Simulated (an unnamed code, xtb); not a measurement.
# Isomers of C2H8FNSi in order of energy

3 gas-phase structures of C2H8FNSi, from a drawn sample of its isomers (lower ones may exist). Each was relaxed with GFN2-xTB; where two conformers were screened, the lower at r2SCAN-D4/def2-SVP is listed:

A. `C[Si@@H](N)CF`, a singlet
B. `C[Si](C)(N)F`, a singlet
C. `C[Si@@H](F)CN`, a singlet

Q: Which do you expect lowest at r2SCAN-D4/def2-SVP, and how would the others follow?

A: Calculated order at r2SCAN-D4/def2-SVP: B (0.0), C (35.3), A (61.0) kcal/mol.

Energies above the lowest of each column, in kcal/mol; the last columns are at PBE0-D3(BJ)/def2-SVP geometries:

| structure | GFN2-xTB | HF/STO-3G | r2SCAN-D4/def2-SVP | PBE0-D3(BJ)/def2-SVP | CCSD(T)/def2-SVP + ΔMP2/def2-TZVPP |
| --- | --- | --- | --- | --- | --- |
| B | 0.0 | 0.0 | 0.0 | 0.0 | 0.0 |
| C | 19.7 | 27.1 | 35.3 | 35.7 | 39.6 |
| A | 41.1 | 29.9 | 61.0 | 61.4 | 66.5 |

Every level run on B puts it lowest or level with the lowest. Flexible structures stand in one conformer each, not always the lowest. The ΔMP2 step shifts differences by up to 4.2 kcal/mol, which makes them less sure. ΔMP2 is the change of the MP2 energy from the smaller to the larger basis.

Programs: unnamed code, xtb 6.7.1.

Wall-clock times with 13 atoms in the input: unnamed code (15 runs), 0.28 to 53 s each. They ran on 2 threads of Intel Xeon Platinum 8259CL (Skylake/Cascade Lake). Each time covers all that its run computed. The hosts were shared with other jobs. The unnamed code was a development build.
